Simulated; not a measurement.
The numbers below are computed, except where a source is named.
Polarisability of the seaborgium ion Sg+, [Rn] 5f14 6d3 7s2, at imaginary frequency. Code: a radial shooting solver on a logarithmic mesh with Libxc functionals. Model: scalar-relativistic Kohn-Sham, LDA (Slater exchange, VWN5 correlation), spin-polarised, spherical densities, finite nucleus; open shells are filled with parallel spins first (spin-orbit coupling, left out, can overturn this in heavy ions); Fermi nuclear charge, rms radius 5.97 fm (estimated from 0.836 A^(1/3) + 0.57 fm). Response by self-consistent Sternheimer equations with the Hartree and adiabatic LDA kernel, the relativistic mass of each level held fixed and spin-orbit coupling left out.

| w (hartree) | alpha1(iw) (bohr^3) |
|---|---|
| 0.00266 | 34.98 |
| 0.0143 | 34.92 |
| 0.0360 | 34.58 |
| 0.0697 | 33.54 |
| 0.118 | 31.23 |
| 0.186 | 27.29 |
| 0.280 | 22.02 |
| 0.413 | 16.41 |
| 0.605 | 11.44 |
| 0.892 | 7.563 |
| 1.35 | 4.738 |
| 2.12 | 2.753 |
| 3.59 | 1.408 |
| 6.94 | 0.5594 |
| 17.5 | 0.1276 |

Static values: alpha1 = 34.98 bohr^3 (5.184 angstrom^3; uncoupled 66.74). C6 = 377.6, triple-dipole C9 = 9056 atomic units. One-pole (London) frequency 4 C6 / (3 alpha1^2) = 0.411 hartree, against 0.469 for minus the highest occupied eigenvalue.

Cost: the calculation behind this took 2.1 s (wall time) on one thread (processor not recorded).
